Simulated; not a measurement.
Input:

Input:
```yaml
crystal:
  periodic: [false, false, false]
  atoms:
    - {symbol: Cs, position_ang: [-0.00000000, -0.00000000, -1.29303616]}
    - {symbol: Br, position_ang: [0.00000000, 0.00000000, 2.03191397]}
basis:
  gaussian:
    orbitals: def2-SVPD
total_charge: -1
magnetization: {spin_polarized: true, initial_magnetization: 1}
correlation: {method: ccsd_t, electrons: outside_noble_gas}
output: {forces: true}
```

Question: Predict the final energy.

Answer: -2592.22117 Eh (CCSD(T)/def2-SVPD). The basis has 68 functions.
